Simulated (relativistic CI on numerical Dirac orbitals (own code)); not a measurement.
# Sensitivity of the levels of Bk⁺ to α and to the nuclear radius

Method of calculation: Dirac-Coulomb-Breit CI, orbitals from a KLI potential per configuration, valence Slater integrals scaled by 0.85, P86 correlation energy added to each configuration, derivatives by finite differences, QED left out (own radial code, finite nucleus).

Configuration list (outside the closed core [Rn]): 5f⁹7s, 5f⁸7s², 5f¹⁰. The list is cut by size and lacks configurations that can hold low levels.

With x = (α/α₀)² − 1 an excitation energy changes as ω = ω₀ + qx; K = 2q/ω₀ is the relative enhancement. Terms are leading LS components, so labels can repeat. The field-shift factor is F = δν/δ⟨r²⟩ for the transition from the lowest level.

Lowest level 5f⁹7s ⁷H°8.

| Level | ω₀ (cm⁻¹) | q (cm⁻¹) | F (GHz/fm²) |
| --- | --- | --- | --- |
| 5f⁸7s² ⁷F6 | 479.5 | -87550 | 215 |
| 5f⁹7s ⁵H°7 | 2143.8 | 1896 | -6.72 |
| 5f⁸7s² ⁷F4 | 4859.2 | -88230 | 216 |
| 5f⁸7s² ⁷F5 | 5266.2 | -82540 | 217 |
| 5f⁹7s ⁷F°6 | 6653.6 | 1283 | 2.08 |
| 5f⁹7s ⁷H°7 | 6840.2 | 6257 | 0.923 |
| 5f⁹7s ⁵F°5 | 7063.0 | -1373 | 0.77 |
| 5f⁸7s² ⁷F3 | 7900.4 | -82530 | 218 |
| 5f⁹7s ⁵H°6 | 8270.3 | 6610 | -1.11 |
| 5f⁹7s ⁷H°5 | 8383.0 | 2506 | -2.34 |
| 5f⁹7s ⁵F°4 | 8426.7 | -231.3 | -3.25 |
| 5f⁸7s² ⁷F2 | 8449.3 | -84350 | 218 |
| 5f⁸7s² ⁷F1 | 9902.6 | -81160 | 219 |
| 5f⁸7s² ⁷F0 | 10160.0 | -81600 | 219 |
| 5f⁹7s ⁵H°6 | 10612.2 | 7348 | -0.0596 |
| 5f⁹7s ⁵F°5 | 11662.9 | 7411 | -0.816 |
| 5f⁹7s ⁷H°4 | 11853.2 | 6549 | 3.91 |
| 5f⁹7s ⁵H°5 | 12501.3 | 7830 | -2.6 |
| 5f⁹7s ⁷F°2 | 12673.1 | -783.9 | 1.7 |
| 5f⁹7s ⁷H°3 | 12760.2 | 6164 | 4.02 |
| 5f⁹7s ⁵F°4 | 12780.9 | 5605 | 0.801 |
| 5f⁹7s ⁷F°1 | 12990.8 | -448.6 | 0.838 |
| 5f⁹7s ⁷F°3 | 13428.6 | 5890 | 3.61 |

Correlation outside the listed configurations is missing or only estimated: errors of thousands of cm⁻¹ between configurations and terms are usual at this charge. Rates and lifetimes follow the computed energies and can be off by large factors. The fine structure of a lone outer electron comes out too small, for d and f at times inverted, and misplaced configurations move strength between like terms.

Which transition from the lowest level has the largest |K|?

5f⁸7s² ⁷F6 at 479.5 cm⁻¹, K = -365.
